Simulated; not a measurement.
Species: Ac+. Configuration: [Rn] 7s2. Method: Dirac Kohn-Sham, PBE, spin-unpolarised, spherical densities, finite nucleus; Fermi nuclear charge, rms radius 5.6697 fm; computed with a radial shooting solver on a logarithmic mesh with Libxc functionals.

Unscreened Slater integrals over Kohn-Sham orbitals (hartree). Large and small components are both included. Empty in this configuration: 6d3/2.

integral,value
"F0(7s1/2,7s1/2)",0.22824
"F0(7s1/2,6p3/2)",0.27553
"G1(7s1/2,6p3/2)",0.033167
"F0(7s1/2,6p1/2)",0.27994
"G1(7s1/2,6p1/2)",0.021222
"F0(7s1/2,6s1/2)",0.28372
"G0(7s1/2,6s1/2)",0.012589
"F0(7s1/2,6d3/2)",0.25208
"G2(7s1/2,6d3/2)",0.094775
"F0(6p3/2,6p3/2)",0.44441
"F2(6p3/2,6p3/2)",0.24305
"F0(6p3/2,6p1/2)",0.46914
"G2(6p3/2,6p1/2)",0.24478
"F0(6p3/2,6s1/2)",0.49012
"G1(6p3/2,6s1/2)",0.29290
"F0(6p3/2,6d3/2)",0.34645
"F2(6p3/2,6d3/2)",0.16458
"G1(6p3/2,6d3/2)",0.18268
"G3(6p3/2,6d3/2)",0.11397
"F0(6p1/2,6p1/2)",0.50051
"F0(6p1/2,6s1/2)",0.52793
"G1(6p1/2,6s1/2)",0.36102
"F0(6p1/2,6d3/2)",0.35603
"G1(6p1/2,6d3/2)",0.14570
"F0(6s1/2,6s1/2)",0.56194
"F0(6s1/2,6d3/2)",0.36364
"G2(6s1/2,6d3/2)",0.084401
"F0(6d3/2,6d3/2)",0.29671
"F2(6d3/2,6d3/2)",0.15635

The run behind this needed 0.29 s of wall time on one thread (processor not recorded).
